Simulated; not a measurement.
Program: an electronic-structure code.

The input (input.yaml):

```yaml
crystal:
  periodic: [false, false, false]
  atoms:
    - { symbol: "N", position_ang: [-0.733403, -1.34236, 0.089368] }
    - { symbol: Si, position_ang: [0.26264, 0.039154, 0.273035] }
    - { symbol: Cl, position_ang: [2.158116, -0.541773, 0.960816] }
    - { symbol: O, position_ang: [0.485884, 0.853313, -1.234053] }
    - { symbol: B, position_ang: [-0.037824, 1.730693, -0.379618] }
    - { symbol: F, position_ang: [-0.39433, 2.972926, -0.40344] }
    - { symbol: H, position_ang: [-1.360991, -1.563537, 0.861416] }
    - { symbol: H, position_ang: [-0.288091, -2.205415, -0.223322] }
magnetization:
  spin_polarized: true
basis:
  gaussian: { orbitals: STO-3G }
hamiltonian:
  xc: hf
md:
  timestep: 2.0
  n_steps: 25
  ensemble: nve
  temperature: 100.0
  initial_velocities: maxwell_boltzmann
  seed: 574524
  friction: 0.005
  temperature_schedule: [{ n_steps: 10, end_temperature: 100.0 }]
```

Command:

```bash
$ dft run input.yaml --threads 1 --pin off --max-ram 2048MiB --backend cpu --events-out ev --progress --plain --runs-dir out
```

Problem. Does this input run?

Solution. The input was rejected before any iteration.

```
Error: invalid value for `md.friction`: only applies to ensemble: nvt_langevin or npt_langevin — drop it or switch ensemble
```

Run time: the run behind this (8 atoms in its input) lasted 0.03 s of wall time on one thread of Intel Xeon Platinum 8259CL (Skylake/Cascade Lake). The host was shared, and the program was a development build.
